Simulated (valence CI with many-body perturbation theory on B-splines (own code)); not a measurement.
## Level structure of Lv103+

Computed by valence CI with perturbative core correlation (CI+MBPT): three valence electrons over a frozen Dirac-Fock core [Ne], radial functions for each j: 11 s, 11 p, 9 d, 7 f, 5 g, 2 h, 1 i, with the one-electron correlation potential Σ1, the two-electron term Σ2, the three-electron term Σ3, Breit, model QED; selected CI, second order for the rest (own B-spline code, finite nucleus).

No measured spectrum was set against this ion. As an estimate, large intervals hold to a few tenths of a per cent, small ones and those within an open d or f shell to about a per cent. The start configuration was taken from a lighter ion of the sequence.

Levels 1 to 45 of 75, with energies above the lowest level, (3s^2 3p1/2) J=1/2. "Leading %" is the weight of the configuration and term that name the level; weights of strongly mixed levels are sums over their largest components and can fall short. In the jj column 3d3/2^4 stands for four electrons in 3d with j = 3/2.

```csv
No.,Configuration,Term,J,E (Ry),Leading %,Leading jj,g
1,3s2.3p,2P°,1/2,0.00,100,3s^2 3p1/2 (100 %),0.607
2,3s.3p2,4P,1/2,24.16,46,3s 3p1/2^2 (100 %),1.966
3,3s2.3p,2P°,3/2,273.55,99,3s^2 3p3/2 (99 %),1.296
4,3s.3p2,4P,3/2,293.15,85,3s 3p1/2 3p3/2 (98 %),1.563
5,3s.3p2,2D,5/2,295.58,66,3s 3p1/2 3p3/2 (100 %),1.291
6,3s.3p2,2D,3/2,297.74,38,3s 3p1/2 3p3/2 (74 %),0.969
7,3s.3p2,2P,1/2,299.56,67,3s 3p1/2 3p3/2 (100 %),1.299
8,3s2.3d,2D,3/2,304.82,72,3s^2 3d3/2 (72 %),0.815
9,3s.3p.3d,4F°,3/2,320.07,62,3s 3p1/2 3d3/2 (88 %),0.624
10,3p3,2P°,3/2,322.53,32,3p1/2^2 3p3/2 (65 %),1.120
11,3s.3p.3d,2F°,5/2,322.91,39,3s 3p1/2 3d3/2 (100 %),0.973
12,3s.3p.3d,4D°,1/2,327.13,51,3s 3p1/2 3d3/2 (100 %),0.413
13,3s.3p.3d,2P°,3/2,328.87,24,3s 3p1/2 3d3/2 (78 %),1.221
14,3p2.3d,2D,3/2,349.53,44,3p1/2^2 3d3/2 (99 %),0.760
15,3s2.3d,2D,5/2,350.30,99,3s^2 3d5/2 (99 %),1.166
16,3s.3p.3d,4P°,5/2,370.31,38,3s 3p1/2 3d5/2 (100 %),1.331
17,3s.3p.3d,2F°,7/2,372.44,43,3s 3p1/2 3d5/2 (100 %),1.199
18,3s.3p.3d,2F°,5/2,373.93,49,3s 3p1/2 3d5/2 (100 %),1.009
19,3s.3p.3d,2P°,3/2,374.22,40,3s 3p1/2 3d5/2 (99 %),1.112
20,3p2.3d,2D,5/2,399.23,38,3p1/2^2 3d5/2 (99 %),1.166
21,3s.3p2,4P,5/2,568.26,66,3s 3p3/2^2 (100 %),1.422
22,3s.3p2,2S,1/2,573.26,67,3s 3p3/2^2 (100 %),1.934
23,3s.3p2,2P,3/2,574.12,56,3s 3p3/2^2 (100 %),1.167
24,3p3,2D°,5/2,593.37,55,3p1/2 3p3/2^2 (55 %),1.176
25,3p3,4S°,3/2,594.56,45,3p1/2 3p3/2^2 (82 %),1.416
26,3p3,2P°,1/2,596.63,48,3s 3p3/2 3d3/2 (51 %),1.381
27,3s.3p.3d,4D°,3/2,597.02,41,3s 3p3/2 3d3/2 (89 %),1.210
28,3s.3p.3d,4P°,1/2,597.35,42,3s 3p3/2 3d3/2 (71 %),1.322
29,3s.3p.3d,2F°,7/2,597.84,49,3s 3p3/2 3d3/2 (100 %),1.168
30,3p3,2D°,5/2,598.14,28,3s 3p3/2 3d3/2 (72 %),1.113
31,3s.3p.3d,2D°,3/2,602.04,54,3s 3p3/2 3d3/2 (93 %),0.991
32,3s.3p.3d,2F°,5/2,603.18,51,3s 3p3/2 3d3/2 (83 %),0.982
33,3s.3p.3d,2P°,1/2,604.43,52,3s 3p3/2 3d3/2 (78 %),0.600
34,3p2.3d,2F,5/2,618.93,44,3p1/2 3p3/2 3d3/2 (90 %),0.934
35,3p2.3d,4F,3/2,620.12,41,3p1/2 3p3/2 3d3/2 (98 %),0.848
36,3p2.3d,4D,1/2,620.61,80,3p1/2 3p3/2 3d3/2 (100 %),0.152
37,3p2.3d,2G,7/2,621.14,58,3p1/2 3p3/2 3d3/2 (100 %),0.974
38,3s.3d2,4F,3/2,624.39,26,3p1/2 3p3/2 3d3/2 (60 %),0.914
39,3p2.3d,2D,5/2,624.53,27,3p1/2 3p3/2 3d3/2 (79 %),1.077
40,3p2.3d,2P,1/2,625.14,28,3p1/2 3p3/2 3d3/2 (78 %),1.690
41,3s.3d2,4F,3/2,627.72,43,3s 3d3/2^2 (58 %),0.748
42,3s.3d2,4F,5/2,629.79,25,3s 3d3/2^2 (68 %),1.029
43,3s.3d2,4P,1/2,632.27,37,3s 3d3/2^2 (78 %),1.952
44,3s.3p.3d,4F°,9/2,641.37,100,3s 3p3/2 3d5/2 (100 %),1.296
45,3s.3p.3d,2D°,5/2,644.25,44,3s 3p3/2 3d5/2 (100 %),1.321
```

The ionisation energy to 3s2 1S_0 of the next ion comes out as 21684 eV. All 75 levels together are meant to be complete up to 699.55 Ry.

Run time: the run behind this took 1.8 min (wall time) on one thread of Intel Xeon at 2.6 GHz (Ice Lake). The host was shared with other jobs.
